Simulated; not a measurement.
Geometry optimisation, DFT r2SCAN, scalar-relativistic, plane waves, PAW.

Input file:

```yaml
crystal:
  lattice:
    - [7.67918, 0.0, 0.0]
    - [3.83959, 6.650365, 0.0]
    - [0.0, 0.0, 16.418765]
  atoms:
    - { symbol: H, position: [0.1666667, 0.1666667, 0.0609059] }
    - { symbol: H, position: [0.6666667, 0.1666667, 0.0609059] }
    - { symbol: H, position: [0.1666667, 0.6666667, 0.0609059] }
    - { symbol: H, position: [0.6666667, 0.6666667, 0.0609059] }
    - { symbol: Si, position: [0.1666667, 0.1666667, 0.1522648] }
    - { symbol: Si, position: [0.6666667, 0.1666667, 0.1522648] }
    - { symbol: Si, position: [0.1666667, 0.6666667, 0.1522648] }
    - { symbol: Si, position: [0.6666667, 0.6666667, 0.1522648] }
    - { symbol: Si, position: [-0.1666667, 0.3333333, 0.2] }
    - { symbol: Si, position: [0.3333333, 0.3333333, 0.2] }
    - { symbol: Si, position: [-0.1666667, 0.8333333, 0.2] }
    - { symbol: Si, position: [0.3333333, 0.8333333, 0.2] }
    - { symbol: Si, position: [-0.1666667, 0.3333333, 0.3432056] }
    - { symbol: Si, position: [0.3333333, 0.3333333, 0.3432056] }
    - { symbol: Si, position: [-0.1666667, 0.8333333, 0.3432056] }
    - { symbol: Si, position: [0.3333333, 0.8333333, 0.3432056] }
    - { symbol: Si, position: [0.0, 0.0, 0.3909408] }
    - { symbol: Si, position: [0.5, 0.0, 0.3909408] }
    - { symbol: Si, position: [0.0, 0.5, 0.3909408] }
    - { symbol: Si, position: [0.5, 0.5, 0.3909408] }
    - { symbol: Cl, position: [0.2787801, 0.4391877, 0.5383331] }
    - { symbol: Cl, position: [0.1915728, 0.2335375, 0.5413784] }
basis:
  ecutwfc: 500.0
kpoints:
  mp_grid: { grid: [2, 2, 1] }
hamiltonian:
  xc: r2scan
  pseudopotentials: { kind: paw, paw: { folder: soft_1 } }
scf:
  occupations: { method: fermi_dirac, width: 0.05 }
  lower_state_search: "off"
relax:
  f_tol: 0.03
  max_steps: 60
  adjacent_minimum: "off"
  constraints: [{ sites: [0, 1, 2, 3, 4, 5, 6, 7] }]
```

Command:

```bash
$ dft run input.yaml --threads 2 --pin off --max-ram 5120MiB --backend cpu --events-out ev --progress --plain --runs-dir out
```

Where does it end, and by what steps?

It converged. Limits of this set-up: coarse k mesh, thin slab, slab without dipole correction, no dispersion correction for a molecule that may bind weakly. After 18 steps the energy has fallen by 6.442 eV; Cl21 moved furthest, 2.01 Å. Parted: Cl21–Cl22 (2.00 → 3.81 Å). Joined: Si19–Cl22 (3.07 → 2.08 Å), Si20–Cl21 (3.12 → 2.08 Å).

```json
{"step": "0", "energy less start (eV)": "0.0000", "largest force component (eV/Å)": "2.279", "accepted": "yes"}
{"step": "1", "energy less start (eV)": "-0.6772", "largest force component (eV/Å)": "1.567", "accepted": "yes"}
{"step": "2", "energy less start (eV)": "-1.2802", "largest force component (eV/Å)": "1.652", "accepted": "yes"}
{"step": "3", "energy less start (eV)": "-1.8246", "largest force component (eV/Å)": "1.955", "accepted": "yes"}
{"step": "4", "energy less start (eV)": "-2.5075", "largest force component (eV/Å)": "2.116", "accepted": "yes"}
{"step": "5", "energy less start (eV)": "-3.1654", "largest force component (eV/Å)": "1.797", "accepted": "yes"}
{"step": "6", "energy less start (eV)": "-3.6825", "largest force component (eV/Å)": "0.986", "accepted": "yes"}
{"step": "7", "energy less start (eV)": "-4.1229", "largest force component (eV/Å)": "0.902", "accepted": "yes"}
{"step": "8", "energy less start (eV)": "-4.5966", "largest force component (eV/Å)": "1.097", "accepted": "yes"}
{"step": "9", "energy less start (eV)": "-5.1205", "largest force component (eV/Å)": "1.447", "accepted": "yes"}
{"step": "10", "energy less start (eV)": "-5.5192", "largest force component (eV/Å)": "1.300", "accepted": "yes"}
{"step": "11", "energy less start (eV)": "-5.8701", "largest force component (eV/Å)": "0.819", "accepted": "yes"}
{"step": "12", "energy less start (eV)": "-6.0784", "largest force component (eV/Å)": "0.569", "accepted": "yes"}
{"step": "13", "energy less start (eV)": "-6.2381", "largest force component (eV/Å)": "0.375", "accepted": "yes"}
{"step": "14", "energy less start (eV)": "-6.3361", "largest force component (eV/Å)": "0.284", "accepted": "yes"}
{"step": "15", "energy less start (eV)": "-6.4008", "largest force component (eV/Å)": "0.185", "accepted": "yes"}
{"step": "16", "energy less start (eV)": "-6.4331", "largest force component (eV/Å)": "0.136", "accepted": "yes"}
{"step": "17", "energy less start (eV)": "-6.4414", "largest force component (eV/Å)": "0.052", "accepted": "yes"}
{"step": "18", "energy less start (eV)": "-6.4421", "largest force component (eV/Å)": "0.015", "accepted": "yes"}
```

```xyz
22
Lattice="7.6792 0.0000 0.0000 3.8396 6.6504 0.0000 0.0000 0.0000 16.4188" Properties=species:S:1:pos:R:3
H 1.920 1.108 1.000
H 5.759 1.108 1.000
H 3.840 4.434 1.000
H 7.679 4.434 1.000
Si 1.920 1.108 2.500
Si 5.759 1.108 2.500
Si 3.840 4.434 2.500
Si 7.679 4.434 2.500
Si 0.002 2.212 3.270
Si 3.841 2.219 3.222
Si 1.908 5.547 3.279
Si 5.768 5.542 3.267
Si 0.022 2.060 5.617
Si 3.866 2.188 5.572
Si 2.094 5.508 5.677
Si 5.655 5.510 5.653
Si 0.039 -0.021 6.761
Si 3.877 -0.123 5.828
Si 1.910 3.249 6.339
Si 5.819 3.257 6.338
Cl 5.763 3.242 8.414
Cl 1.954 3.225 8.415
```

Whether the end is a true minimum wasn't checked by a vibrational analysis.

The run took 15 min on 2 threads of Arm Neoverse V1, with other jobs on the host, peak memory 2.8 GiB.
